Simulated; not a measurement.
**Molecular dynamics of BBrFH$_{3}$O**

The input (input.yaml):

```yaml
crystal:
  periodic: [false, false, false]
  atoms:
    - { symbol: B, position_ang: [0.027974, 0.080762, 0.162342] }
    - { symbol: O, position_ang: [-0.075312, -0.098465, 1.607463] }
    - { symbol: H, position_ang: [-1.008085, -0.302158, 1.844005] }
    - { symbol: H, position_ang: [1.115388, -0.083472, -0.344156] }
    - { symbol: F, position_ang: [-1.09703, -0.180158, -0.485274] }
    - { symbol: Br, position_ang: [0.126159, 2.458758, 0.621748] }
    - { symbol: H, position_ang: [0.046605, 1.180435, 1.668672] }
basis:
  gaussian: { orbitals: def2-SVP }
hamiltonian:
  xc: lda
md:
  timestep: 0.5
  n_steps: 200
  ensemble: nve
  temperature: 300.0
  initial_velocities: maxwell_boltzmann
  seed: 10853
```

Launched with:

```bash
$ dft run input.yaml --threads 2 --pin off --max-ram 3072MiB --backend cpu --events-out ev --progress --plain --runs-dir out
```

It starts at the highest image of a converged band, a first-order saddle point between two minima.

Output, in part (one step line in 3, the closing report, with atoms numbered from 0):

```
md step     0: t =     0.00 fs  T =   300.0 K  F+E_penalty+E_count = -75388.22439786 eV  E_kin = 0.193890 eV  conserved = -75388.03050786 eV  (27 SCF iters)
md step     3: t =     1.50 fs  T =   275.4 K  F+E_penalty+E_count = -75388.20822418 eV  E_kin = 0.177983 eV  conserved = -75388.03024079 eV  (29 SCF iters)
md step     6: t =     3.00 fs  T =   234.1 K  F+E_penalty+E_count = -75388.18153775 eV  E_kin = 0.151292 eV  conserved = -75388.03024547 eV  (29 SCF iters)
md step     9: t =     4.50 fs  T =   183.4 K  F+E_penalty+E_count = -75388.14880679 eV  E_kin = 0.118553 eV  conserved = -75388.03025394 eV  (28 SCF iters)
md step    12: t =     6.00 fs  T =   128.7 K  F+E_penalty+E_count = -75388.11323427 eV  E_kin = 0.083203 eV  conserved = -75388.03003132 eV  (28 SCF iters)
md step    15: t =     7.50 fs  T =   109.0 K  F+E_penalty+E_count = -75388.10055243 eV  E_kin = 0.070477 eV  conserved = -75388.03007548 eV  (29 SCF iters)
md step    18: t =     9.00 fs  T =   118.1 K  F+E_penalty+E_count = -75388.10655541 eV  E_kin = 0.076334 eV  conserved = -75388.03022126 eV  (27 SCF iters)
md step    21: t =    10.50 fs  T =   133.8 K  F+E_penalty+E_count = -75388.11656151 eV  E_kin = 0.086498 eV  conserved = -75388.03006337 eV  (29 SCF iters)
md step    24: t =    12.00 fs  T =   175.5 K  F+E_penalty+E_count = -75388.14369174 eV  E_kin = 0.113448 eV  conserved = -75388.03024378 eV  (28 SCF iters)
md step    27: t =    13.50 fs  T =   211.1 K  F+E_penalty+E_count = -75388.16689909 eV  E_kin = 0.136455 eV  conserved = -75388.03044416 eV  (28 SCF iters)
md step    30: t =    15.00 fs  T =   207.3 K  F+E_penalty+E_count = -75388.16416455 eV  E_kin = 0.133962 eV  conserved = -75388.03020232 eV  (28 SCF iters)
md step    33: t =    16.50 fs  T =   202.7 K  F+E_penalty+E_count = -75388.16122714 eV  E_kin = 0.131025 eV  conserved = -75388.03020211 eV  (28 SCF iters)
md step    36: t =    18.00 fs  T =   198.8 K  F+E_penalty+E_count = -75388.15887509 eV  E_kin = 0.128455 eV  conserved = -75388.03041995 eV  (28 SCF iters)
md step    39: t =    19.50 fs  T =   163.8 K  F+E_penalty+E_count = -75388.13605122 eV  E_kin = 0.105860 eV  conserved = -75388.03019082 eV  (28 SCF iters)
md step    42: t =    21.00 fs  T =   137.7 K  F+E_penalty+E_count = -75388.11905255 eV  E_kin = 0.088986 eV  conserved = -75388.03006676 eV  (28 SCF iters)
md step    45: t =    22.50 fs  T =   145.9 K  F+E_penalty+E_count = -75388.12451290 eV  E_kin = 0.094308 eV  conserved = -75388.03020462 eV  (28 SCF iters)
md step    48: t =    24.00 fs  T =   170.5 K  F+E_penalty+E_count = -75388.14026438 eV  E_kin = 0.110178 eV  conserved = -75388.03008635 eV  (28 SCF iters)
md step    51: t =    25.50 fs  T =   225.0 K  F+E_penalty+E_count = -75388.17559309 eV  E_kin = 0.145395 eV  conserved = -75388.03019843 eV  (28 SCF iters)
md step    54: t =    27.00 fs  T =   286.7 K  F+E_penalty+E_count = -75388.21574529 eV  E_kin = 0.185298 eV  conserved = -75388.03044699 eV  (27 SCF iters)
md step    57: t =    28.50 fs  T =   314.2 K  F+E_penalty+E_count = -75388.23329412 eV  E_kin = 0.203045 eV  conserved = -75388.03024926 eV  (28 SCF iters)
md step    60: t =    30.00 fs  T =   338.2 K  F+E_penalty+E_count = -75388.24873119 eV  E_kin = 0.218559 eV  conserved = -75388.03017179 eV  (28 SCF iters)
md step    63: t =    31.50 fs  T =   369.6 K  F+E_penalty+E_count = -75388.26934216 eV  E_kin = 0.238892 eV  conserved = -75388.03044969 eV  (26 SCF iters)
md step    66: t =    33.00 fs  T =   369.0 K  F+E_penalty+E_count = -75388.26869957 eV  E_kin = 0.238472 eV  conserved = -75388.03022789 eV  (27 SCF iters)
md step    69: t =    34.50 fs  T =   374.5 K  F+E_penalty+E_count = -75388.27204369 eV  E_kin = 0.242024 eV  conserved = -75388.03001961 eV  (26 SCF iters)
md step    72: t =    36.00 fs  T =   421.7 K  F+E_penalty+E_count = -75388.30281602 eV  E_kin = 0.272516 eV  conserved = -75388.03030047 eV  (27 SCF iters)
md step    75: t =    37.50 fs  T =   466.2 K  F+E_penalty+E_count = -75388.33158151 eV  E_kin = 0.301283 eV  conserved = -75388.03029840 eV  (27 SCF iters)
md step    78: t =    39.00 fs  T =   504.1 K  F+E_penalty+E_count = -75388.35603550 eV  E_kin = 0.325811 eV  conserved = -75388.03022442 eV  (26 SCF iters)
md step    81: t =    40.50 fs  T =   542.8 K  F+E_penalty+E_count = -75388.38127573 eV  E_kin = 0.350800 eV  conserved = -75388.03047562 eV  (26 SCF iters)
md step    84: t =    42.00 fs  T =   545.7 K  F+E_penalty+E_count = -75388.38305554 eV  E_kin = 0.352695 eV  conserved = -75388.03036009 eV  (28 SCF iters)
md step    87: t =    43.50 fs  T =   528.8 K  F+E_penalty+E_count = -75388.37208841 eV  E_kin = 0.341791 eV  conserved = -75388.03029772 eV  (28 SCF iters)
md step    90: t =    45.00 fs  T =   506.4 K  F+E_penalty+E_count = -75388.35764297 eV  E_kin = 0.327282 eV  conserved = -75388.03036131 eV  (28 SCF iters)
md step    93: t =    46.50 fs  T =   472.2 K  F+E_penalty+E_count = -75388.33541651 eV  E_kin = 0.305204 eV  conserved = -75388.03021218 eV  (28 SCF iters)
md step    96: t =    48.00 fs  T =   455.9 K  F+E_penalty+E_count = -75388.32471772 eV  E_kin = 0.294627 eV  conserved = -75388.03009096 eV  (28 SCF iters)
md step    99: t =    49.50 fs  T =   472.6 K  F+E_penalty+E_count = -75388.33586961 eV  E_kin = 0.305452 eV  conserved = -75388.03041742 eV  (28 SCF iters)
md step   102: t =    51.00 fs  T =   470.1 K  F+E_penalty+E_count = -75388.33419252 eV  E_kin = 0.303801 eV  conserved = -75388.03039184 eV  (28 SCF iters)
md step   105: t =    52.50 fs  T =   445.9 K  F+E_penalty+E_count = -75388.31843734 eV  E_kin = 0.288167 eV  conserved = -75388.03027062 eV  (28 SCF iters)
md step   108: t =    54.00 fs  T =   421.0 K  F+E_penalty+E_count = -75388.30245273 eV  E_kin = 0.272114 eV  conserved = -75388.03033919 eV  (28 SCF iters)
md step   111: t =    55.50 fs  T =   386.5 K  F+E_penalty+E_count = -75388.28006863 eV  E_kin = 0.249776 eV  conserved = -75388.03029308 eV  (27 SCF iters)
md step   114: t =    57.00 fs  T =   357.6 K  F+E_penalty+E_count = -75388.26111523 eV  E_kin = 0.231118 eV  conserved = -75388.02999690 eV  (27 SCF iters)
md step   117: t =    58.50 fs  T =   382.6 K  F+E_penalty+E_count = -75388.27746743 eV  E_kin = 0.247296 eV  conserved = -75388.03017184 eV  (27 SCF iters)
md step   120: t =    60.00 fs  T =   436.9 K  F+E_penalty+E_count = -75388.31264482 eV  E_kin = 0.282392 eV  conserved = -75388.03025242 eV  (28 SCF iters)
md step   123: t =    61.50 fs  T =   503.1 K  F+E_penalty+E_count = -75388.35527101 eV  E_kin = 0.325152 eV  conserved = -75388.03011866 eV  (28 SCF iters)
md step   126: t =    63.00 fs  T =   595.9 K  F+E_penalty+E_count = -75388.41551899 eV  E_kin = 0.385117 eV  conserved = -75388.03040193 eV  (26 SCF iters)
md step   129: t =    64.50 fs  T =   661.3 K  F+E_penalty+E_count = -75388.45808928 eV  E_kin = 0.427392 eV  conserved = -75388.03069776 eV  (26 SCF iters)
md step   132: t =    66.00 fs  T =   651.3 K  F+E_penalty+E_count = -75388.45124906 eV  E_kin = 0.420913 eV  conserved = -75388.03033585 eV  (26 SCF iters)
md step   135: t =    67.50 fs  T =   625.1 K  F+E_penalty+E_count = -75388.43429174 eV  E_kin = 0.404029 eV  conserved = -75388.03026255 eV  (27 SCF iters)
md step   138: t =    69.00 fs  T =   602.4 K  F+E_penalty+E_count = -75388.41975556 eV  E_kin = 0.389362 eV  conserved = -75388.03039353 eV  (28 SCF iters)
md step   141: t =    70.50 fs  T =   566.8 K  F+E_penalty+E_count = -75388.39643864 eV  E_kin = 0.366306 eV  conserved = -75388.03013215 eV  (27 SCF iters)
md step   144: t =    72.00 fs  T =   558.3 K  F+E_penalty+E_count = -75388.39101770 eV  E_kin = 0.360831 eV  conserved = -75388.03018657 eV  (26 SCF iters)
md step   147: t =    73.50 fs  T =   566.4 K  F+E_penalty+E_count = -75388.39653550 eV  E_kin = 0.366046 eV  conserved = -75388.03048955 eV  (26 SCF iters)
md step   150: t =    75.00 fs  T =   539.6 K  F+E_penalty+E_count = -75388.37908524 eV  E_kin = 0.348747 eV  conserved = -75388.03033837 eV  (26 SCF iters)
md step   153: t =    76.50 fs  T =   498.9 K  F+E_penalty+E_count = -75388.35268905 eV  E_kin = 0.322425 eV  conserved = -75388.03026441 eV  (26 SCF iters)
md step   156: t =    78.00 fs  T =   454.4 K  F+E_penalty+E_count = -75388.32415104 eV  E_kin = 0.293695 eV  conserved = -75388.03045578 eV  (26 SCF iters)
md step   159: t =    79.50 fs  T =   383.0 K  F+E_penalty+E_count = -75388.27765135 eV  E_kin = 0.247535 eV  conserved = -75388.03011681 eV  (28 SCF iters)
md step   162: t =    81.00 fs  T =   340.6 K  F+E_penalty+E_count = -75388.25015494 eV  E_kin = 0.220140 eV  conserved = -75388.03001544 eV  (27 SCF iters)
md step   165: t =    82.50 fs  T =   344.6 K  F+E_penalty+E_count = -75388.25309286 eV  E_kin = 0.222697 eV  conserved = -75388.03039623 eV  (28 SCF iters)
md step   168: t =    84.00 fs  T =   330.3 K  F+E_penalty+E_count = -75388.24385809 eV  E_kin = 0.213474 eV  conserved = -75388.03038431 eV  (27 SCF iters)
md step   171: t =    85.50 fs  T =   298.0 K  F+E_penalty+E_count = -75388.22278296 eV  E_kin = 0.192607 eV  conserved = -75388.03017616 eV  (27 SCF iters)
md step   174: t =    87.00 fs  T =   276.2 K  F+E_penalty+E_count = -75388.20899384 eV  E_kin = 0.178536 eV  conserved = -75388.03045743 eV  (27 SCF iters)
md step   177: t =    88.50 fs  T =   228.1 K  F+E_penalty+E_count = -75388.17769782 eV  E_kin = 0.147450 eV  conserved = -75388.03024813 eV  (29 SCF iters)
md step   180: t =    90.00 fs  T =   188.8 K  F+E_penalty+E_count = -75388.15198479 eV  E_kin = 0.122001 eV  conserved = -75388.02998395 eV  (29 SCF iters)
md step   183: t =    91.50 fs  T =   206.1 K  F+E_penalty+E_count = -75388.16338092 eV  E_kin = 0.133201 eV  conserved = -75388.03017959 eV  (28 SCF iters)
md step   186: t =    93.00 fs  T =   247.9 K  F+E_penalty+E_count = -75388.19049303 eV  E_kin = 0.160210 eV  conserved = -75388.03028337 eV  (27 SCF iters)
md step   189: t =    94.50 fs  T =   296.6 K  F+E_penalty+E_count = -75388.22177401 eV  E_kin = 0.191686 eV  conserved = -75388.03008768 eV  (27 SCF iters)
md step   192: t =    96.00 fs  T =   370.2 K  F+E_penalty+E_count = -75388.26974991 eV  E_kin = 0.239268 eV  conserved = -75388.03048233 eV  (26 SCF iters)
md step   195: t =    97.50 fs  T =   406.1 K  F+E_penalty+E_count = -75388.29297525 eV  E_kin = 0.262489 eV  conserved = -75388.03048609 eV  (26 SCF iters)
md step   198: t =    99.00 fs  T =   401.5 K  F+E_penalty+E_count = -75388.28964255 eV  E_kin = 0.259501 eV  conserved = -75388.03014183 eV  (27 SCF iters)
md step   200: t =   100.00 fs  T =   408.2 K  F+E_penalty+E_count = -75388.29398209 eV  E_kin = 0.263819 eV  conserved = -75388.03016264 eV  (26 SCF iters)
Total energy: -75388.29400931 eV, -2770.4687048213 hartree
Atom 0 at     0.117454     0.393251     0.254293 Å, force    -0.997763     0.229673    -0.825400 eV/Å
Atom 1 at    -0.030602    -0.243603     1.782752 Å, force    -0.510201     0.449983    -0.169310 eV/Å
Atom 2 at    -0.848571    -0.799595     1.970849 Å, force     0.653737     0.806151    -0.333793 eV/Å
Atom 3 at     1.144947    -0.041575    -0.188651 Å, force     0.392998    -0.195586    -0.028198 eV/Å
Atom 4 at    -1.020532     0.182742    -0.465310 Å, force     0.278134    -0.920976     0.598365 eV/Å
Atom 5 at     0.086206     2.371466     0.558934 Å, force     0.431515     0.138906     0.741573 eV/Å
Atom 6 at    -0.086472     0.668246     2.220992 Å, force    -0.248419    -0.508152     0.016764 eV/Å
Dipole moment:    -0.244242    -0.515725     0.790054 e Å
```

The run went to its last step. The conserved energy stayed within 0.076 meV per atom of its start (net change 0.049 meV per atom), so the integration is sound. The kinetic energy rose, since the run started high on the potential surface and went downhill. A run of 0.1 ps of so small a system gives no equilibrium averages. The orbitals stay closed-shell, which can raise the energy where a bond breaks towards radicals; this wasn't checked here.

Between its relaxed ends the band would form B1–Br6, O2–H7 and break Br6–H7. These pairs go: B1–Br6 2.42 → 2.00 Å, O2–H7 1.29 → 1.01 Å, Br6–H7 1.65 → 2.39 Å. In the last frame they stand as after the step (other bonds may differ from the relaxed reactants and products). It ends as one piece, BBrFH3O. Pairs count as bonded within 1.25 times the sum of covalent radii (0.12 Å more for H–H).

Last frame:

```xyz
7
Properties=species:S:1:pos:R:3
B 0.117 0.393 0.254
O -0.031 -0.244 1.783
H -0.849 -0.800 1.971
H 1.145 -0.042 -0.189
F -1.020 0.183 -0.465
Br 0.086 2.372 0.559
H -0.086 0.668 2.221
```

Run time: 93 s on 2 threads of Intel(R) Xeon(R) 6975P-C (Granite Rapids), on a shared host, peak memory 0.14 GiB.
